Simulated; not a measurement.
Values are calculated unless marked as measured or tabulated.
Species: Am II. Configuration: [Rn] 5f7 7p1 (not the ground configuration).

Code: a radial shooting solver on a logarithmic mesh with Libxc functionals. Model: scalar-relativistic Kohn-Sham, PBE, spin-polarised, spherical densities, point nucleus; open shells are filled with parallel spins first (spin-orbit coupling, left out, can overturn this in heavy ions).

Energy parts (Ry):
| part | energy |
|---|---|
| total | -60780.5872 |
| kinetic | 72643.2778 |
| electron-nucleus | -154891.3016 |
| Hartree | 22468.6535 |
| exchange-correlation | -1001.2169 |

Orbitals (lengths in bohr, moments of r in powers of bohr; <r^-3> diverges for s and p1/2):
[
 {"orbital": "1s up", "occ.": "1", "eigenvalue (Ry)": "-9236.454", "<r^-3>": "-", "<r>": "0.01299", "<1/r>": "130.7"},
 {"orbital": "1s down", "occ.": "1", "eigenvalue (Ry)": "-9236.454", "<r^-3>": "-", "<r>": "0.01299", "<1/r>": "130.7"},
 {"orbital": "2s up", "occ.": "1", "eigenvalue (Ry)": "-1748.750", "<r^-3>": "-", "<r>": "0.05451", "<1/r>": "30.79"},
 {"orbital": "2s down", "occ.": "1", "eigenvalue (Ry)": "-1748.749", "<r^-3>": "-", "<r>": "0.05451", "<1/r>": "30.79"},
 {"orbital": "2p up", "occ.": "3", "eigenvalue (Ry)": "-1434.324", "<r^-3>": "54570", "<r>": "0.05132", "<1/r>": "25.17"},
 {"orbital": "2p down", "occ.": "3", "eigenvalue (Ry)": "-1434.323", "<r^-3>": "54570", "<r>": "0.05132", "<1/r>": "25.17"},
 {"orbital": "3s up", "occ.": "1", "eigenvalue (Ry)": "-446.4114", "<r^-3>": "-", "<r>": "0.1408", "<1/r>": "11.31"},
 {"orbital": "3s down", "occ.": "1", "eigenvalue (Ry)": "-446.3585", "<r^-3>": "-", "<r>": "0.1408", "<1/r>": "11.31"},
 {"orbital": "3p up", "occ.": "3", "eigenvalue (Ry)": "-359.8806", "<r^-3>": "13410", "<r>": "0.1459", "<1/r>": "9.737"},
 {"orbital": "3p down", "occ.": "3", "eigenvalue (Ry)": "-359.8250", "<r^-3>": "13410", "<r>": "0.1459", "<1/r>": "9.738"},
 {"orbital": "3d up", "occ.": "5", "eigenvalue (Ry)": "-288.9131", "<r^-3>": "1444", "<r>": "0.1329", "<1/r>": "8.999"},
 {"orbital": "3d down", "occ.": "5", "eigenvalue (Ry)": "-288.8697", "<r^-3>": "1444", "<r>": "0.1329", "<1/r>": "9.000"},
 {"orbital": "4s up", "occ.": "1", "eigenvalue (Ry)": "-116.2047", "<r^-3>": "-", "<r>": "0.3038", "<1/r>": "4.942"},
 {"orbital": "4s down", "occ.": "1", "eigenvalue (Ry)": "-116.1704", "<r^-3>": "-", "<r>": "0.3038", "<1/r>": "4.941"},
 {"orbital": "4p up", "occ.": "3", "eigenvalue (Ry)": "-87.99861", "<r^-3>": "3586", "<r>": "0.3288", "<1/r>": "4.305"},
 {"orbital": "4p down", "occ.": "3", "eigenvalue (Ry)": "-87.97046", "<r^-3>": "3585", "<r>": "0.3288", "<1/r>": "4.304"},
 {"orbital": "4d up", "occ.": "5", "eigenvalue (Ry)": "-61.02984", "<r^-3>": "354.3", "<r>": "0.3406", "<1/r>": "3.888"},
 {"orbital": "4d down", "occ.": "5", "eigenvalue (Ry)": "-60.99872", "<r^-3>": "354.2", "<r>": "0.3405", "<1/r>": "3.888"},
 {"orbital": "4f up", "occ.": "7", "eigenvalue (Ry)": "-32.91819", "<r^-3>": "80.30", "<r>": "0.3339", "<1/r>": "3.548"},
 {"orbital": "4f down", "occ.": "7", "eigenvalue (Ry)": "-32.86774", "<r^-3>": "80.29", "<r>": "0.3338", "<1/r>": "3.548"},
 {"orbital": "5s up", "occ.": "1", "eigenvalue (Ry)": "-26.54697", "<r^-3>": "-", "<r>": "0.6266", "<1/r>": "2.248"},
 {"orbital": "5s down", "occ.": "1", "eigenvalue (Ry)": "-26.37764", "<r^-3>": "-", "<r>": "0.6249", "<1/r>": "2.256"},
 {"orbital": "5p up", "occ.": "3", "eigenvalue (Ry)": "-17.72461", "<r^-3>": "874.7", "<r>": "0.7079", "<1/r>": "1.926"},
 {"orbital": "5p down", "occ.": "3", "eigenvalue (Ry)": "-17.50018", "<r^-3>": "884.3", "<r>": "0.7054", "<1/r>": "1.935"},
 {"orbital": "5d up", "occ.": "5", "eigenvalue (Ry)": "-8.81459", "<r^-3>": "71.11", "<r>": "0.8262", "<1/r>": "1.605"},
 {"orbital": "5d down", "occ.": "5", "eigenvalue (Ry)": "-8.53761", "<r^-3>": "72.12", "<r>": "0.8230", "<1/r>": "1.614"},
 {"orbital": "5f up", "occ.": "7", "eigenvalue (Ry)": "-0.84451", "<r^-3>": "7.312", "<r>": "1.315", "<1/r>": "1.024"},
 {"orbital": "5f down", "occ.": "0", "eigenvalue (Ry)": "-0.56610", "<r^-3>": "6.950", "<r>": "1.392", "<1/r>": "0.9917"},
 {"orbital": "6s up", "occ.": "1", "eigenvalue (Ry)": "-4.40488", "<r^-3>": "-", "<r>": "1.381", "<1/r>": "0.9568"},
 {"orbital": "6s down", "occ.": "1", "eigenvalue (Ry)": "-4.12216", "<r^-3>": "-", "<r>": "1.395", "<1/r>": "0.9453"},
 {"orbital": "6p up", "occ.": "3", "eigenvalue (Ry)": "-2.32558", "<r^-3>": "136.3", "<r>": "1.724", "<1/r>": "0.7488"},
 {"orbital": "6p down", "occ.": "3", "eigenvalue (Ry)": "-2.10981", "<r^-3>": "127.6", "<r>": "1.760", "<1/r>": "0.7310"},
 {"orbital": "7p up", "occ.": "1", "eigenvalue (Ry)": "-0.45433", "<r^-3>": "12.71", "<r>": "4.935", "<1/r>": "0.2486"}
]

The highest occupied level is 7p up at -6.181 eV. The configuration is held as typed, so some empty levels lie below it. Spin moment in Bohr magnetons: 8. Summed over all electrons, <r^2> = 83.58 bohr^2, which gives a Langevin (diamagnetic) susceptibility term of -66.2 x 10^-6 cm^3/mol. The density falls to 0.001 e/bohr^3 at r = 4.79 bohr.

The run behind this took 0.52 s of wall time on one thread (processor not recorded).
